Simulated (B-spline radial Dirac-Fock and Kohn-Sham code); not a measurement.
## X-ray scattering factor of Md⁴¹⁺

System: mendelevium as Md⁴¹⁺ in the configuration 1s2 2s2 2p6 3s2 3p6 3d10 4s2 4p6 4d10 4f14.

Input file task.json (cfg lists n, l and occupation; rrms is the nuclear radius in fm):

```json
{"items": [{
  "Z": 101,
  "q": 41,
  "cfg": [[1, 0, 2], [2, 0, 2], [2, 1, 6], [3, 0, 2], [3, 1, 6], [3, 2, 10], [4, 0, 2], [4, 1, 6], [4, 2, 10], [4, 3, 14]],
  "A": 258,
  "rrms": 5.8921,
  "do": ["scatter"],
  "s": [0.0, 0.05, 0.1, 0.15, 0.2, 0.25, 0.3, 0.35, 0.4, 0.45, 0.5, 0.6, 0.7, 0.8, 0.9, 1.0, 1.1, 1.2, 1.4, 1.6, 1.8, 2.0, 2.5, 3.0, 3.5, 4.0, 5.0, 6.0],
  "pz": [0, 0.1, 0.2, 0.3, 0.4, 0.5, 0.6, 0.8, 1.0, 1.2, 1.4, 1.6, 1.8, 2.0, 2.5, 3.0, 4.0, 5.0, 7.0, 10.0, 15.0, 20.0, 30.0, 40.0, 60.0, 100.0],
  "hv_scatter": [1000, 2000, 20000, 50000, 100000, 200000, 500000, 1000000]
}]}
```

Run with: `python xray_run.py task.json out`

Level of theory: configuration-average Dirac-Fock orbitals; a radial finite-basis atomic code. f₀ is the Fourier transform of the spherical electron density, S the Waller-Hartree incoherent function, and s = sin θ/λ. The electron scattering factor follows from the Mott-Bethe formula f_e = 0.023934 Å⁻¹·(Z − f₀)/s².

| s (Å⁻¹) | f₀ | S | f_e (Å) |
| --- | --- | --- | --- |
| 0 | 60.000 | 0.000 | – |
| 0.05 | 59.936 | 0.044 | 393.127 |
| 0.1 | 59.746 | 0.176 | 98.738 |
| 0.15 | 59.430 | 0.394 | 44.219 |
| 0.2 | 58.992 | 0.696 | 25.135 |
| 0.25 | 58.436 | 1.077 | 16.300 |
| 0.3 | 57.767 | 1.533 | 11.497 |
| 0.35 | 56.990 | 2.058 | 8.599 |
| 0.4 | 56.112 | 2.648 | 6.715 |
| 0.45 | 55.140 | 3.294 | 5.420 |
| 0.5 | 54.084 | 3.991 | 4.492 |
| 0.6 | 51.749 | 5.508 | 3.274 |
| 0.7 | 49.181 | 7.145 | 2.531 |
| 0.8 | 46.453 | 8.851 | 2.040 |
| 0.9 | 43.638 | 10.582 | 1.695 |
| 1 | 40.806 | 12.303 | 1.441 |
| 1.1 | 38.017 | 13.988 | 1.246 |
| 1.2 | 35.323 | 15.619 | 1.092 |
| 1.4 | 30.376 | 18.687 | 0.862 |
| 1.6 | 26.175 | 21.494 | 0.700 |
| 1.8 | 22.776 | 24.074 | 0.578 |
| 2 | 20.129 | 26.472 | 0.484 |
| 2.5 | 15.965 | 31.854 | 0.326 |
| 3 | 13.660 | 36.410 | 0.232 |
| 3.5 | 11.910 | 40.081 | 0.174 |
| 4 | 10.298 | 42.948 | 0.136 |
| 5 | 7.607 | 47.033 | 0.089 |
| 6 | 5.952 | 49.857 | 0.063 |

f₀ starts at the number of electrons, 60, and has fallen to half at s ≈ 1.42 Å⁻¹. The sum of ⟨r²⟩ over the electrons is 3.460 bohr². For an ion f_e diverges as s goes to zero, because of the net charge.

Values without a named source are computed, but for edge energies of neutral atoms, which are taken from tables.
